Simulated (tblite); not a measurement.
Species: C4H7NSeSi.
Atom-mapped SMILES: `[CH2:1]=[C:2]([C:3]#[N:4])[C@@H:5]([SiH3:6])[SeH:7]` (hydrogens: H8, H9 on C1; H10 on C5; H11, H12, H13 on Si6; H14 on Se7)

Computed with GFN2-xTB (tblite), gas phase: L-BFGS steps from a force-field or distance-geometry start until the largest atomic force falls under 0.01 eV/Å.

Step 48: E = -540.8214 eV
```
atom  x, y, z in Å  |  force x, y, z in eV/Å
C1     -1.5548   -0.4704    0.8303    0.035   0.019  -0.037
C2     -0.9409    0.4429    0.0759   -0.008  -0.003  -0.046
C3     -1.4124    1.7785    0.0367   -0.025   0.014   0.066
N4     -1.7729    2.8660   -0.0166    0.030  -0.051  -0.012
C5      0.2733    0.1940   -0.7599    0.014   0.054   0.037
Si6     1.8462   -0.0668    0.3214   -0.020   0.001   0.005
Se7     0.0345   -1.3046   -2.0446    0.012  -0.004  -0.015
H8     -1.2029   -1.4900    0.8476   -0.049   0.013   0.024
H9     -2.4192   -0.2310    1.4276    0.055  -0.008  -0.035
H10     0.4387    1.0472   -1.4272   -0.013  -0.015   0.022
H11     1.9079    1.0469    1.2615   -0.005   0.074   0.003
H12     3.0030   -0.1229   -0.5632   -0.008  -0.003  -0.037
H13     1.6724   -1.3163    1.0597   -0.027  -0.071  -0.008
H14     0.1265   -2.3740   -1.0716    0.009  -0.019   0.032
```

Step 49: E = -540.8223 eV
```
atom  x, y, z in Å  |  force x, y, z in eV/Å
C1     -1.5610   -0.4709    0.8217    0.035   0.003  -0.026
C2     -0.9394    0.4430    0.0743   -0.033  -0.010  -0.053
C3     -1.4000    1.7827    0.0477   -0.014   0.007   0.074
N4     -1.7524    2.8732    0.0072    0.025  -0.040  -0.017
C5      0.2707    0.1904   -0.7656   -0.001   0.019   0.029
Si6     1.8421   -0.0598    0.3172    0.035  -0.009   0.046
Se7     0.0338   -1.3216   -2.0361    0.010   0.007  -0.016
H8     -1.2217   -1.4950    0.8303   -0.034   0.016   0.014
H9     -2.4208   -0.2306    1.4249    0.047   0.011  -0.037
H10     0.4321    1.0357   -1.4424   -0.011   0.011   0.022
H11     1.8976    1.0520    1.2622   -0.014   0.056  -0.015
H12     3.0050   -0.1032   -0.5618   -0.029  -0.008  -0.030
H13     1.6764   -1.3133    1.0545   -0.026  -0.040  -0.028
H14     0.1369   -2.3831   -1.0563    0.010  -0.023   0.038
```

**Question.** Estimate the geometry and energy of step 50. (The exact step hangs on the optimiser's Hessian estimate; all steps are aligned on step 49, rigid shifts and turns removed.)

**Answer.** E = -540.8232 eV, largest force 0.105 eV/Å
```
atom  x, y, z in Å  |  force x, y, z in eV/Å
C1     -1.5668   -0.4717    0.8137    0.023  -0.020  -0.010
C2     -0.9388    0.4420    0.0720   -0.046  -0.007  -0.042
C3     -1.3884    1.7857    0.0591   -0.007   0.020   0.062
N4     -1.7312    2.8796    0.0278    0.024  -0.048  -0.014
C5      0.2682    0.1871   -0.7700   -0.008  -0.021   0.009
Si6     1.8392   -0.0530    0.3143    0.073  -0.013   0.075
Se7     0.0341   -1.3368   -2.0291    0.012   0.011  -0.001
H8     -1.2410   -1.4999    0.8154   -0.012   0.011   0.000
H9     -2.4215   -0.2295    1.4223    0.027   0.031  -0.031
H10     0.4248    1.0253   -1.4553   -0.003   0.036   0.018
H11     1.8881    1.0585    1.2627   -0.020   0.030  -0.035
H12     3.0065   -0.0842   -0.5616   -0.052  -0.012  -0.017
H13     1.6796   -1.3111    1.0494   -0.021  -0.004  -0.047
H14     0.1465   -2.3924   -1.0430    0.010  -0.014   0.033
```

The energy changes by -0.0009 eV. The first-order estimate −F·Δx gives -0.0012 eV and the mean of the old and new forces, exact on a quadratic surface, -0.0009 eV. The step makes an angle of 84° with the force vector and moves no atom by more than 0.030 Å.

The cost below is that of the whole relaxation. The run took 1.3 s on one thread, Arm Neoverse N1 (aarch64), shared host.
